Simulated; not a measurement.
Reactions of C3H5B (`BCC#C`).

Isolated molecules relaxed with PBE0-D4/def2-TZVP; ΔE leaves out vibrations. CCSD(T)/CBS adds triple-zeta CCSD(T) − MP2 to the extrapolated MP2 energy (def2 sets, frozen cores). This one scheme is used for every species. DFT in def2-TZVPP. Elements past krypton have def2 core potentials. For Ge, Sb outer-core shells are correlated without core-valence functions, which leaves a few kJ/mol of doubt a bond. Scalar relativity is left out up to krypton. Each species was taken in one conformer, which may not be the lowest.

```
                                                      reaction  r2SCAN-D4 (kJ/mol)  PBE-D4 (kJ/mol)  PBE0-D4 (kJ/mol)  CCSD(T)/CBS(def2) (kJ/mol)
           `BCC#C` + `C[O][GeH3]` → `[BH2][GeH2][O]C` + `C#CC`                  11                8                10                           8
`BCC#C` + `[CH3][SbH][CH3]` → `[BH2][Sb]([CH3])[CH3]` + `C#CC`                  -4               -7                -4                          -6
                     `BCC#C` + `O[SiH3]` → `C#CO[SiH3]` + `BC`                  60               57                61                          72
                             `BCC#C` + `OCF` → `BOCF` + `C#CC`                -136             -132              -131                        -135
             `BCC#C` + `BO[SiH](C)F` → `BBO[SiH](C)F` + `C#CC`                  19               16                19                          23
         `BCC#C` + `O[SiH2][AlH2]` → `BCO[SiH2][AlH2]` + `C#C`                  81               80                84                          81
                   `BCC#C` + `N=C(F)S` → `B/N=C(/F)S` + `C#CC`                -122             -125              -120                        -111
                           `BCC#C` + `CCO` → `BCC(C)O` + `C#C`                  11               16                15                           4
                 `BCC#C` + `CB[SiH2]S` → `BS[SiH2]BC` + `C#CC`                 -98             -101               -96                         -94
                                `BCC#C` + HCl → `C#CCCl` + BH₃                  89               87                89                          85
```

Largest T1 diagnostic: 0.015, for `B/N=C(/F)S`.

Wall-clock times of runs on species here (2 to 14 atoms): PBE-D4/def2-TZVPP single point (25 runs), 0.25 to 5.5 s each; PBE0-D4/def2-TZVPP single point (25 runs), 0.2 to 6.5 s each; r2SCAN-D4/def2-TZVPP single point (25 runs), 0.6 to 10 s each; PBE0-D4/def2-TZVP relaxation (25 runs), 0.65 s to 2 min each; CCSD(T)/def2-TZVPP single point (25 runs), 0.25 s to 18 min each; PBE0-D4/def2-TZVP vibrational analysis (19 runs), 1.5 s to 3.7 min each. They ran on 2 to 4 threads of various AMD EPYC, Arm Neoverse and Intel Xeon processors (where recorded). Some hosts were shared with other jobs. The program was a development build.
